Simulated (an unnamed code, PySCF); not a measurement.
B(H)3(CO) anion (CH3BO), SMILES B.[O+]#[C-] (of its parts, which are bonded in the computed structure), charge -1, multiplicity 2. Atoms are numbered in the order given.

```xyz
6

B     -1.2506    -0.0916    -0.4148
H     -1.7232    -0.5500     0.6383
H     -1.7662     0.9902    -0.7162
H     -1.3993    -0.8713    -1.3619
O      1.1315     0.0060     0.6411
C      0.3395     0.1631    -0.2494
```
Charge -1, spin multiplicity 2.

Geometry optimised at B3LYP-D3(BJ)/def2-SVPD. The multiplicity is an assumed one; other spin states were not compared. The isomer is the one that the SMILES or the coordinates give; other isomers of the formula were not compared.

Two levels are set side by side: PBE-D3(BJ)/def2-SVPD (unnamed code) and B3LYP-D3(BJ)/def2-SVPD (unnamed code). Each level has its own optimised geometry; the coordinates shown are those of the second. Frequencies come from the Hessian of PySCF at each geometry. Differences are taken from unrounded values.

```
quantity                            B3LYP-D3(BJ)
----------------------------------  ------------
mean bond length (Å)                       1.307
bond B1–C6 (Å)                             1.619
bond O5–C6 (Å)                             1.202
bond B1–H2 (Å)                             1.242
bond B1–H3 (Å)                             1.236
bond B1–H4 (Å)                             1.236
highest harmonic wavenumber (cm⁻¹)          2343
mean harmonic wavenumber (cm⁻¹)             1243
zero-point energy (kcal/mol)               21.32
```

**Question.** What does PBE-D3(BJ) give, and how far is it from B3LYP-D3(BJ)? (Estimate from the structure and the level; the computed values follow.)

**Answer.** 
| quantity | PBE-D3(BJ) | PBE-D3(BJ) minus B3LYP-D3(BJ) |
|---|---|---|
| mean bond length (Å) | 1.311 | 0.004 |
| bond B1–C6 (Å) | 1.605 | -0.013 |
| bond O5–C6 (Å) | 1.212 | 0.010 |
| bond B1–H2 (Å) | 1.251 | 0.009 |
| bond B1–H3 (Å) | 1.243 | 0.007 |
| bond B1–H4 (Å) | 1.243 | 0.007 |
| highest harmonic wavenumber (cm⁻¹) | 2325 | -17 |
| mean harmonic wavenumber (cm⁻¹) | 1210 | -33 |
| zero-point energy (kcal/mol) | 20.76 | -0.56 |

Exact exchange shortens and stiffens bonds; PBE has none. Differences between two approximate levels are no errors against the true value.
